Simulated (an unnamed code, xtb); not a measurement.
Conformer energy: GFN2-xTB against PBE0 for 8 period-3 main-group species (kcal/mol; each level at its own relaxed geometries; xtb for GFN2-xTB; the unnamed code for the rest; where no basis is named, def2-TZVP; DFT functionals carry a dispersion term only where D3 is named).

| species | quantity | GFN2-xTB | PBE | PBE0 | GFN2-xTB − PBE0 |
|---|---|---|---|---|---|
| CH6Cl2Si2 (SMILES [SiH3][C@H](Cl)[SiH2]Cl), singlet | [SiH3][C@H](Cl)[SiH2]Cl (C1) above [SiH3][C@H](Cl)[SiH2]Cl (C1) [another conformation, Cl–C–Si–Cl torsions 70° against 178°] | 0.4 | 1.3 | 1.2 | -0.8 |
| C2H6Cl2Si (SMILES ClC[SiH2]CCl), singlet | ClC[SiH2]CCl (C2v) above ClC[SiH2]CCl (C2) [another conformation, C–Si–C–Cl torsions 180° against 62°] | 0.2 | 1.3 | 1.4 | -1.2 |
| ClH5OSi2 (SMILES O[Si@@H]([SiH3])Cl), singlet | O[Si@@H]([SiH3])Cl (C1) above O[Si@@H]([SiH3])Cl (C1) [another conformation, H–O–Si–Si torsions 57° against 180°] | 0.9 | -0.1 | 0.1 | +0.8 |
| C2H7NSi (SMILES [H]/N=C\[SiH2]C), singlet | [H]/N=C\[SiH2]C (C1) above [H]/N=C\[SiH2]C (Cs) [another conformation, C–Si–C–N torsions 121° against 0°] | -0.2 | 0.2 | 0.1 | -0.4 |
| C3H10Si (SMILES CC[SiH2]C), singlet | CC[SiH2]C (C1) above CC[SiH2]C (Cs) [another conformation, C–C–Si–C torsions 61° against 180°] | 0.2 | 0.1 | 0.1 | +0.1 |
| tetrasilane (SMILES [SiH3][SiH2][SiH2][SiH3]), singlet | [SiH3][SiH2][SiH2][SiH3] (C2) above [SiH3][SiH2][SiH2][SiH3] (C2h) [another conformation, Si–Si–Si–Si torsions 62° against 180°] | 0.2 | 0.2 | 0.2 | 0.0 |
| C2H11NSi2 (SMILES CC(N)([SiH3])[SiH3]), singlet | CC(N)([SiH3])[SiH3] (C1) above CC(N)([SiH3])[SiH3] (Cs) [another conformation, C–C–N–H torsions 59/178° against 60°] | 0.7 | 0.1 | 0.4 | +0.2 |
| SiF2(OH)2, singlet | O[Si](O)(F)F (C2) above O[Si](O)(F)F (C1) [another conformation, H–O–Si–O torsions 155° against 38/166°] | 0.6 | 0.2 | 0.2 | +0.3 |

Over these rows GFN2-xTB lies above PBE0 in 4 and below it in 3. Mean signed difference -0.12 kcal/mol (median +0.02), mean absolute 0.47 kcal/mol. Range: -1.2 (C2H6Cl2Si (SMILES ClC[SiH2]CCl), singlet) to +0.8 (ClH5OSi2 (SMILES O[Si@@H]([SiH3])Cl), singlet); nearest: tetrasilane (SMILES [SiH3][SiH2][SiH2][SiH3]), singlet.

Energies are electronic, between relaxed structures, without zero-point terms. PBE0 is itself an approximate functional, so these are differences between two approximations. How the rows were picked: each rests on the lowest structure that PBE0 found for a species, and only if it has the bonds drawn (isomer and cluster sets apart). 99 such values of this class stand on points that pass the checks (modes over 15 cm⁻¹, clear bonding, no singlet with degenerate open orbitals and, where defined, T1 under 0.022 for singlets or 0.03 for open shells and <S²> within 0.1 of the pure value); species with a large T1 in CCSD(T) are not taken. For 25 of them GFN2-xTB reaches like points (same bonds, angles within 12°, torsions within 30°, angle sums at three-coordinate atoms within 8°) that pass too; the other 74 are left out, so the spread may be understated. These 8, one a species, are a random draw from those not tabulated elsewhere. Differences are taken before rounding.
